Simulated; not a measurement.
The numbers below are computed, except where a source is named.
Bk, configuration [Rn] 5f9 7p2 (not the ground configuration). Code: a radial shooting solver on a logarithmic mesh with Libxc functionals. Model: Dirac Kohn-Sham, BLYP, spin-unpolarised, spherical densities, finite nucleus; open shells fill j = l - 1/2 first; Fermi nuclear charge, rms radius 5.82 fm (estimated from 0.836 A^(1/3) + 0.57 fm).

Radial electron density D(r) = 4 pi r^2 rho(r):

r (bohr),D(r) (e/bohr)
0.001012,31.14
0.001197,38.20
0.001416,46.51
0.001675,56.17
0.001981,67.18
0.002343,79.46
0.002772,92.77
0.003279,106.7
0.003879,120.5
0.004588,133.3
0.005428,144.1
0.006421,151.7
0.007535,155.2
0.008913,154.4
0.01054,149.7
0.01247,142.9
0.01475,136.9
0.01745,135.3
0.02065,141.1
0.02442,154.5
0.02889,171.9
0.03418,186.2
0.04043,189.9
0.04782,180.5
0.05657,164.4
0.06692,154.6
0.07917,160.8
0.09365,178.0
0.1108,187.0
0.131,172.1
0.155,140.9
0.1834,120.1
0.2169,124.7
0.2566,137.4
0.3035,129.9
0.3591,98.36
0.4248,65.61
0.5025,49.84
0.5944,46.62
0.7031,42.75
0.8318,34.19
0.9839,25.13
1.164,18.53
1.377,13.75
1.616,9.726
1.911,5.969
2.261,3.194
2.675,1.590
3.164,0.8803
3.743,0.6329
4.427,0.5267
5.237,0.4139
6.195,0.2770
7.329,0.1514
8.669,0.06586
10.26,0.02226
12.13,0.005696
14.35,0.001064
16.98,0.0001388

D(r) has 4 maxima, at r = 0.00797, 0.0388, 0.109, 0.267 bohr, and minima at 0.0168, 0.0685, 0.192 bohr, inside which lie 2.11, 10.83, 30.25 electrons.

Run time: the calculation behind this took 0.2 s of wall time on one thread (processor not recorded).
